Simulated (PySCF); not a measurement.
C₅H₅In (SMILES [In+].c1cc[cH-]c1), singlet, geometry from GFN2-xTB (such geometries of metal compounds can be far from the true shape) (all electrons, no relativity).

Input for PySCF:
```python
from pyscf import gto, scf, mcscf, mrpt
import numpy

mol = gto.Mole()
mol.atom = '''
    In    0.684730    0.069084   -0.690109
    C    -0.473390   -1.128932    1.322078
    C    -1.472174   -0.979509    0.346037
    C    -1.745988    0.391442    0.211597
    C    -0.916430    1.089312    1.104549
    C    -0.129921    0.149670    1.790864
    H    -0.124106   -2.066287    1.730164
    H    -2.021373   -1.782446   -0.123899
    H    -2.541503    0.821778   -0.379279
    H    -0.965695    2.147436    1.316952
    H     0.528339    0.362514    2.620659
'''
mol.basis = 'sto-3g'
mol.charge = 0
mol.spin = 0
mol.verbose = 4
mol.build()

mf = scf.RHF(mol)
mf.kernel()
mc = mcscf.CASCI(mf, 5, 4)
mc.fix_spin_(ss=0.0)
mc.kernel()
occ = numpy.linalg.eigvalsh(mc.fcisolver.make_rdm1(mc.ci, mc.ncas, mc.nelecas))[::-1]
ss = mc.fcisolver.spin_square(mc.ci, mc.ncas, mc.nelecas)[0]
print('natural occupations', occ.round(4), ' <S^2>', round(ss, 4))
e2 = mrpt.NEVPT(mc).kernel()
print('E(NEVPT2) = %.10f' % (mc.e_tot + e2))
```

Question: Give the SCF-reference Mulliken (on the basis functions themselves) charges in atom order at the level CASCI(4,5)+NEVPT2/STO-3G in PySCF.

Answer: In1 0.39, C2 -0.14, C3 -0.14, C4 -0.14, C5 -0.14, C6 -0.14, H7 0.06, H8 0.06, H9 0.06, H10 0.06, H11 0.06

Question: Give the SCF-reference HOMO-LUMO gap at the level CASCI(4,5)+NEVPT2/STO-3G.

Answer: 12.00 eV

Question: What nuclear repulsion energy does CASCI(4,5)+NEVPT2/STO-3G give?

Answer: 486.6565 Eh

Question: Estimate the SCF-reference HOMO energy that CASCI(4,5)+NEVPT2/STO-3G returns for this input.

Answer: -4.83 eV
